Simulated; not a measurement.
`C=C[CH2][InH2]` + HCl → `[Cl][InH2]` + `C=CC` at 700 K and 1 bar (ligand exchange at the In–C bond).

Program: an electronic-structure code. Geometries: PBE0-D4/def2-TZVP. ΔE: electronic, gas phase. CCSD(T)/CBS is the MP2 limit (def2-TZVPP, def2-QZVPP) plus CCSD(T) − MP2 in def2-TZVPP, frozen cores. This one scheme is used for every species. def2 core potentials past Kr. For In outer-core shells are correlated without core-valence functions, which leaves a few kJ/mol of doubt a bond. Each species was taken in one conformer, which may not be the lowest.

```tsv
species	CCSD(T)/CBS energy (Eh)	H − E (kJ/mol)	S (J/(mol·K))
`C=C[CH2][InH2]`	-308.13010	289.6	451.3
HCl	-460.38127	38.4	211.8
`[Cl][InH2]`	-650.81839	71.8	329.5
`C=CC`	-117.74610	260.0	340.6
```

H − E and S are ideal-gas, rigid-rotor, harmonic terms from PBE0-D4/def2-TZVP, for one conformer and one mirror image of each species. 1 Eh = 2625.50 kJ/mol, R = 8.31446 J/(mol·K).

Question: By hand: ΔE, ΔH, ΔS and ΔG.

Answer: ΔE = (-650.81839) + (-117.74610) − (-308.13010) − (-460.38127) = -0.05312 Eh = -139.5 kJ/mol. Δ(H − E) = 71.8 + 260.0 − 289.6 − 38.4 = 3.8, so ΔH = -135.7 kJ/mol. ΔS = 329.5 + 340.6 − 451.3 − 211.8 = 7.0 J/(mol·K). ΔG = -135.7 − 700 × (7.0)/1000 = -140.6 kJ/mol.

Question: By hand: the equilibrium constant, and the temperature at which ΔG would vanish if ΔH and ΔS stayed fixed.

Answer: log₁₀ K = −ΔG/(RT ln 10) = 10.5. ΔH and −TΔS have one sign here, so there is no such temperature.

The number of gas molecules stays the same, so ΔS is small and ΔH decides. A doubt of 5 kJ/mol in ΔE shifts log₁₀ K by 0.4 here. Other conformers and mirror images would add mixing entropy, several J/(mol·K) or more a flexible species. These are equilibria of isolated gas molecules and say nothing of rates. Largest T1 diagnostic: 0.014 (customary marks: 0.02 for closed shells, 0.045 for open ones).

ΔS is within the doubt of such terms, so its sign, and with it that verdict, could turn.

Wall-clock times of runs on species here (2 to 11 atoms): PBE0-D4/def2-TZVPP single point (4 runs), 0.2 to 2.7 s each; CCSD(T)/def2-QZVPP single point (2 runs), 0.95 to 9 s each; CCSD(T)/def2-TZVPP single point (4 runs), 0.25 s to 2.5 min each; PBE0-D4/def2-TZVP relaxation (4 runs), 0.65 s to 1.8 min each; MP2/def2-QZVPP single point (2 runs), 7.5 to 19 s each; PBE0-D4/def2-TZVP vibrational analysis (4 runs), 1.5 s to 2.4 min each. They ran on 2 to 4 threads of Arm Neoverse V1 (where recorded). Some hosts were shared, so the times are rough. The program was a development build.
